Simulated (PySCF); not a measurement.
# C2H4HfO3

The system: C2H4HfO3, a small molecule; neutral, singlet. The structure, one conformer, was relaxed in the gas phase by PBE0-D3(BJ)/def2-SVP. No frequency run checks that it is a minimum.

SMILES: C#[C][Hf]([OH])([OH])[OH]

```
atom   x (Å)   y (Å)   z (Å)
  O1  -1.807  -0.218  -1.125
 Hf2  -0.069  -0.442  -0.340
  O3   0.013  -2.029   0.738
  O4   1.313  -0.420  -1.674
  C5   0.266   1.283   1.002
  C6   0.426   2.250   1.739
  H7  -2.692  -0.249  -1.482
  H8   0.130  -2.863   1.186
  H9   1.893  -0.435  -2.432
 H10   0.569   3.097   2.388
```

Shieldings: GIAO PBE0/pcSseg-1, def2-SVP on Hf; none for Hf. Shifts are against computed references at the same level: C TMS (σ 184.4 ppm), H TMS (σ 31.27 ppm). Core levels by delta-SCF with SCAN, pcX-2 on the ionised atom and pcseg-1 elsewhere (x2c-SVPall past Kr), spin-free X2C; from the vacuum level, for chosen atoms.

(1) Give the shieldings and core levels atom by atom.

(2) By CAM-B3LYP/def2-SVPD (TDDFT singlets, Tamm-Dancoff triplets, ionisation by delta-SCF), where does absorption start, and what does vertical ionisation take?

## Answers

(1) 
```json
{"atoms": "O1 O3 O4", "bonded to": "1 Hf + 1 H", "σ (ppm)": "158.8", "δ (ppm)": "-", "core level (eV)": "1s 537.75"}
{"atoms": "C5", "bonded to": "1 C + 1 Hf", "σ (ppm)": "66.9", "δ (ppm)": "117.5", "core level (eV)": "-"}
{"atoms": "C6", "bonded to": "1 C + 1 H", "σ (ppm)": "87.9", "δ (ppm)": "96.5", "core level (eV)": "-"}
{"atoms": "H7 H8 H9", "bonded to": "1 O", "σ (ppm)": "28.73", "δ (ppm)": "2.54", "core level (eV)": "-"}
{"atoms": "H10", "bonded to": "1 C", "σ (ppm)": "29.56", "δ (ppm)": "1.71", "core level (eV)": "-"}
```

Values are those of this one static structure; atoms that internal rotation interchanges would show their mean in an NMR spectrum.

Core levels of C5, C6 are left out, their hole states being strongly spin-contaminated.

(2) The first singlet with intensity lies at 7.11 eV (f 0.030); what lies below it is dark. The lowest singlet lies at 5.32 eV (f 0.000), the strongest of the first 6 at 7.45 eV (f 0.623), the lowest triplet at 4.47 eV; vertical ionisation takes 9.97 eV.

Shieldings and excitations lack spin-orbit coupling, which matters at and next to atoms heavier than Zn. Atoms past Kr carry effective core potentials, except in core-level runs.

Time and hardware: 3 timed runs behind this (inputs of 10 atoms) took 18 to 64 s of wall time each, on one thread of Intel Xeon Platinum 8375C. Among them: PBE0/pcSseg-1 Hf:def2-SVP NMR shielding, 18 s; TDDFT CAM-B3LYP/def2-SVPD, 51 s. Each time covers all that its run computed. The hosts were shared, so the times are rough.
